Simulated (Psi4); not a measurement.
The Psi4 input:
```
memory 2 GB

molecule {
0 1
Se   -0.00203224    0.00254110    0.35944284
F     0.96817789    1.31904607   -0.34335275
F     1.32333862   -0.96859697   -0.32517209
F    -0.96433922   -1.32384594   -0.33559484
F    -1.31949995    0.96379711   -0.35377550
}

set {
  basis cc-pvdz
}

energy('pbe0')
print_variables()
```

The geometry is nearly a square pyramid with Se at the apex, not the see-saw shape of SeF4's ground state, so the energy and dipole moment aren't those of the equilibrium molecule.

Problem. What does this run give for the total energy, number of basis functions, nuclear repulsion energy, dipole moment?

Solution. 
| Item | Result |
|---|---|
| total energy | -2800.0216 Eh |
| number of basis functions | 83 |
| nuclear repulsion energy | 464.1244 Eh |
| dipole moment | 2.77 D |
